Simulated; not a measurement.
Species: C$_{6}$H$_{6}$N, net charge 0, doublet state. It need not be the lowest isomer of its formula. SMILES: N#CC1=[C]CCC1
Geometry from a B3LYP-D3(BJ)/def2-TZVP optimisation:
```
C
H 1 1.0901
H 1 1.0931 2 107.49
C 1 1.5295 2 111.91 3 -120.26
C 4 1.3242 1 108.82 2 -133.03
C 4 1.4164 5 128.00 1 177.54
N 6 1.1530 5 157.66 4 -179.93
C 5 1.4823 4 117.05 6 177.11
H 8 1.0902 5 113.45 4 132.88
H 8 1.0941 9 107.29 5 -122.24
C 1 1.5512 2 112.52 3 124.14
H 11 1.0887 1 112.33 2 -97.50
H 11 1.0896 12 107.89 1 -120.66
```
Charge 0, spin multiplicity 2.

Wanted: atomisation energy (electronic, to ground-state atoms), in eV. Correlated levels leave the core frozen unless marked. UHF or UKS for open shells. Spin-orbit coupling is left out. Non-relativistic. The coupled-cluster limit lacks core correlation, which all-electron functionals hold. CBS(X,Y): correlation extrapolated as X^-3; Hartree-Fock from the larger set. The bracket is a focal-point correction in the basis named.

```json
[
 {"level": "SVWN5/def2-TZVPD", "program": "unnamed code", "atomisation energy (eV)": "70.44"},
 {"level": "PBE-D3(BJ)/def2-TZVPD", "program": "unnamed code + dftd3", "atomisation energy (eV)": "63.22"},
 {"level": "B3LYP/def2-TZVPD", "program": "unnamed code", "atomisation energy (eV)": "60.34"},
 {"level": "r2SCAN0/def2-TZVPD", "program": "unnamed code", "atomisation energy (eV)": "59.89"},
 {"level": "B2PLYP/def2-TZVPD", "program": "unnamed code", "atomisation energy (eV)": "60.17"},
 {"level": "RPA@PBE/cc-pVQZ", "program": "unnamed code", "atomisation energy (eV)": "56.89"},
 {"level": "MP2/cc-pVDZ", "program": "unnamed code", "atomisation energy (eV)": "56.98"},
 {"level": "RI-MP2/cc-pVQZ", "program": "unnamed code", "atomisation energy (eV)": "60.91"},
 {"level": "SCS-MP2/6-31G*", "program": "unnamed code", "atomisation energy (eV)": "55.92"},
 {"level": "SCS-MP2/cc-pVDZ", "program": "unnamed code", "atomisation energy (eV)": "56.11"},
 {"level": "CCSD/STO-3G", "program": "unnamed code", "atomisation energy (eV)": "60.19"},
 {"level": "CCSD/cc-pVQZ", "program": "unnamed code", "atomisation energy (eV)": "58.62"},
 {"level": "RI-MP2/CBS(cc-pVTZ,cc-pVQZ)+[CCSD(T)-MP2]/cc-pVDZ", "program": "unnamed code", "atomisation energy (eV)": "60.46"},
 {"level": "RI-MP2/CBS(cc-pVTZ,cc-pVQZ)+[CCSD(T)-MP2]/cc-pVTZ", "program": "unnamed code", "atomisation energy (eV)": "60.48"},
 {"level": "CCSD(T)/CBS(cc-pVTZ,cc-pVQZ)", "program": "unnamed code", "atomisation energy (eV)": "60.48"}
]
```

The UHF reference is spin-contaminated (<S^2> 0.37 over the pure value in the largest basis).
